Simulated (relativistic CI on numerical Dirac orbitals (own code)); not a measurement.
# Level scheme of Fl23+

Computed by Dirac-Coulomb-Breit CI, orbitals from a KLI potential per configuration, QED by a radiative potential, unscaled Slater integrals (own radial code, finite nucleus).

Configurations in the expansion (outside the closed core [Xe] 4f14 5d10 6p6): 5f5.6s2, 5f7, 5f6.6s, 5f6.7s, 5f4.6s2.7s, 5f5.6s.7s, 5f3.6s2.7s2. Levels of other configurations are missing.

The lowest level is 5f5.6s2 4G°_5/2, with 36 % of that term; Hund's rules for 5f5.6s2 give 6H° with J = 5/2, of which the calculation keeps J, while another term leads.

| No. | Configuration | Term | J | E (cm⁻¹) | % | Next component (%) | jj configuration (%) |
| --- | --- | --- | --- | --- | --- | --- | --- |
| 1 | 5f5.6s2 | 4G° | 5/2 | 0.0 | 36 | 20 6H° | 5f5/2^5 (94) |
| 2 | 5f5.6s2 | 6H° | 7/2 | 54375.8 | 45 | 35 4G° | 5f5/2^4 5f7/2 (94) |
| 3 | 5f5.6s2 | 6H° | 5/2 | 60195.4 | 32 | 15 4D° | 5f5/2^4 5f7/2 (91) |
| 4 | 5f5.6s2 | 4F° | 3/2 | 63570.1 | 36 | 34 6F° | 5f5/2^4 5f7/2 (96) |
| 5 | 5f5.6s2 | 6F° | 1/2 | 70612.2 | 43 | 34 4D° | 5f5/2^4 5f7/2 (90) |
| 6 | 5f5.6s2 | 6H° | 9/2 | 76944.9 | 32 | 17 2H° | 5f5/2^4 5f7/2 (83) |
| 7 | 5f5.6s2 | 2L° | 15/2 | 77637.0 | 28 | 22 4M° | 5f5/2^4 5f7/2 (97) |
| 8 | 5f5.6s2 | 4I° | 11/2 | 83827.5 | 22 | 18 4K° | 5f5/2^4 5f7/2 (89) |
| 9 | 5f5.6s2 | 4L° | 13/2 | 87160.8 | 20 | 20 4I° | 5f5/2^4 5f7/2 (89) |
| 10 | 5f5.6s2 | 6F° | 7/2 | 89361.3 | 24 | 17 4F° | 5f5/2^4 5f7/2 (74) |
| 11 | 5f5.6s2 | 4G° | 9/2 | 100562.9 | 17 | 17 2G° | 5f5/2^4 5f7/2 (77) |
| 12 | 5f5.6s2 | 4P° | 5/2 | 108564.8 | 20 | 15 2D° | 5f5/2^4 5f7/2 (77) |
| 13 | 5f5.6s2 | 4G° | 11/2 | 113253.6 | 27 | 21 2H° | 5f5/2^4 5f7/2 (75) |
| 14 | 5f5.6s2 | 4P° | 3/2 | 119421.5 | 28 | 20 6P° | 5f5/2^4 5f7/2 (88) |
| 15 | 5f5.6s2 | 6H° | 9/2 | 126519.9 | 27 | 24 4I° | 5f5/2^3 5f7/2^2 (85) |
| 16 | 5f5.6s2 | 6F° | 5/2 | 128264.0 | 31 | 24 6H° | 5f5/2^3 5f7/2^2 (91) |
| 17 | 5f5.6s2 | 4F° | 3/2 | 133244.5 | 50 | 32 6F° | 5f5/2^3 5f7/2^2 (94) |
| 18 | 5f5.6s2 | 4M° | 15/2 | 133873.9 | 34 | 31 4I° | 5f5/2^3 5f7/2^2 (96) |
| 19 | 5f5.6s2 | 6H° | 11/2 | 134145.6 | 40 | 30 4K° | 5f5/2^3 5f7/2^2 (82) |
| 20 | 5f5.6s2 | 2P° | 1/2 | 136716.8 | 55 | 39 6F° | 5f5/2^3 5f7/2^2 (89) |
| 21 | 5f5.6s2 | 6H° | 13/2 | 137549.3 | 34 | 33 4L° | 5f5/2^3 5f7/2^2 (87) |
| 22 | 5f5.6s2 | 2G° | 7/2 | 137744.4 | 25 | 20 4H° | 5f5/2^3 5f7/2^2 (77) |
| 23 | 5f5.6s2 | 4M° | 17/2 | 142389.0 | 54 | 19 4L° | 5f5/2^3 5f7/2^2 (99) |
| 24 | 5f5.6s2 | 4G° | 7/2 | 146495.3 | 38 | 11 6H° | 5f5/2^3 5f7/2^2 (88) |
| 25 | 5f5.6s2 | 2D° | 5/2 | 148966.0 | 20 | 15 2F° | 5f5/2^3 5f7/2^2 (74) |
| 26 | 5f5.6s2 | 6F° | 9/2 | 150307.6 | 30 | 24 4I° | 5f5/2^3 5f7/2^2 (75) |
| 27 | 5f5.6s2 | 4H° | 9/2 | 153817.2 | 32 | 25 4G° | 5f5/2^3 5f7/2^2 (91) |
| 28 | 5f5.6s2 | 4L° | 15/2 | 153941.7 | 50 | 22 4K° | 5f5/2^3 5f7/2^2 (95) |
| 29 | 5f5.6s2 | 4D° | 7/2 | 154847.1 | 29 | 27 6P° | 5f5/2^4 5f7/2 (60) |
| 30 | 5f5.6s2 | 4P° | 3/2 | 155327.1 | 36 | 17 6P° | 5f5/2^3 5f7/2^2 (88) |

Energies count from the lowest computed level; ° marks odd parity. Filled j subshells are mostly left out of the jj labels.

The mean weight of the leading LS term, summed over parents, in these 30 levels is 33 %, and that of the leading jj configuration (from the same eigenvectors) 86 %, so jj coupling describes them better and the LS labels are nominal.

At this charge transitions that keep the count of f electrons are usually good to a few per cent. Terms inside the open d or f shell come out 10 to 20 % too wide with unscaled integrals. Levels that differ in their count of f electrons can be misplaced by several ten thousand cm⁻¹, since the correlation energy of f electrons is missing or only estimated; rates across such gaps can be off by orders of magnitude.

LS names give the leading component of a level, which can be under half, so a name can repeat, a term be missing and a line seem to break the LS rules.

The calculation behind this needed 1.7 s of wall time on one thread (processor not recorded).
